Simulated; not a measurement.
`CCO[SiH2]C` + `O[AsH2]` → `C[SiH2][AsH]O` + `CCO`  (ligand exchange at the Si–O bond)

Calculated with an electronic-structure code (gas phase, PBE0-D4/def2-TZVP geometries, no zero-point term in ΔE). CCSD(T)/CBS adds triple-zeta CCSD(T) − MP2 to the extrapolated MP2 energy (def2 sets, frozen cores). Functionals use def2-TZVPP. For As outer-core shells are correlated without core-valence functions, which leaves a few kJ/mol of doubt a bond. Scalar relativity is left out up to krypton. One conformer a species, not always the lowest.

```csv
species,ωB97M-V energy (Eh)
`CCO[SiH2]C`,-485.06198
`O[AsH2]`,-2312.77277
`C[SiH2][AsH]O`,-2642.78054
`CCO`,-155.02780
```

Q: Work out ΔE.

A: ΔE = (-2642.78054) + (-155.02780) − (-485.06198) − (-2312.77277) = 0.02641 Eh = +69.3 kJ/mol. CCSD(T)/CBS gives +67.3 kJ/mol.

Largest T1 diagnostic among the species: 0.012.

In def2-TZVPP, CCSD(T) changes the Hartree–Fock value by −19.4 kJ/mol (the triples alone add −2.9 kJ/mol) and MP2 changes it by −18.6 kJ/mol. From PBE to PBE0 (25 % exact exchange), in def2-TZVPP and without D4, ΔE moves by +5.7 kJ/mol.

Wall times of runs on species here: PBE0-D4/def2-TZVP vibrational analysis (2 runs), 28 to 63 s each. They ran on 2 threads of Arm Neoverse V1 (where recorded). Some shared hosts; development build.
